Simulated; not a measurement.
Start from `C[SiH2][GeH2][Cl]` and change one atom or group to get `C[SiH2][GeH2][SH]`.

PBE0-D4/def2-TZVP geometries, multiplicity 1. Each molecule was computed in one conformer, which needn't be the lowest.

Scalar relativity is left out up to krypton.

| property | `C[SiH2][GeH2][Cl]` |
| --- | --- |
| size of the dipole moment (B3LYP/def2-TZVPP) / D | 2.29 |
| HOMO–LUMO gap (PBE/def2-TZVPP) / eV | 5.29 |
| HOMO energy (B3LYP/def2-TZVPP) / eV | -7.69 |
| HOMO energy (ωB97M-V/def2-TZVPP) / eV | -9.96 |
| LUMO energy (ωB97M-V/def2-TZVPP) / eV | 1.22 |
| HOMO energy (PBE0/def2-TZVPP) / eV | -7.91 |

Task: What does the change do to each property? (An estimate is asked.)

Result: Computed: 
```json
{"property": "size of the dipole moment (B3LYP/def2-TZVPP) / D", "`C[SiH2][GeH2][SH]`": "1.66", "shift": "-0.63"}
{"property": "HOMO–LUMO gap (PBE/def2-TZVPP) / eV", "`C[SiH2][GeH2][SH]`": "4.73", "shift": "-0.56"}
{"property": "HOMO energy (B3LYP/def2-TZVPP) / eV", "`C[SiH2][GeH2][SH]`": "-6.78", "shift": "0.91"}
{"property": "HOMO energy (ωB97M-V/def2-TZVPP) / eV", "`C[SiH2][GeH2][SH]`": "-9.13", "shift": "0.83"}
{"property": "LUMO energy (ωB97M-V/def2-TZVPP) / eV", "`C[SiH2][GeH2][SH]`": "1.48", "shift": "0.26"}
{"property": "HOMO energy (PBE0/def2-TZVPP) / eV", "`C[SiH2][GeH2][SH]`": "-7.02", "shift": "0.89"}
```

With PBE0 the HOMO rises by 0.89 eV and the LUMO rises by 0.30 eV, so the gap narrows by about 0.59 eV. PBE moves the HOMO by 0.87 eV and ωB97M-V by 0.83 eV. Dipoles are sizes alone; their direction can turn.

Positive LUMOs are unbound, so they and the gaps depend on the basis.

B3LYP here is the variant with VWN-RPA as its local correlation; programs differ in this.

Wall times of runs on species here (11 to 12 atoms): PBE0-D4/def2-TZVPP single point (2 runs), 4.3 to 5.5 s each; B97M-V/def2-TZVPP single point, 11 s; wB97M-V/def2-TZVPP single point (2 runs), 16 to 18 s each; PBE0-D4/def2-TZVP relaxation (2 runs), 46 s each; PBE0-D4/def2-TZVP vibrational analysis, 2.9 min. They ran on 4 threads of Arm Neoverse V1 or Arm Neoverse V2. The hosts were shared with other jobs. The program was a development build.
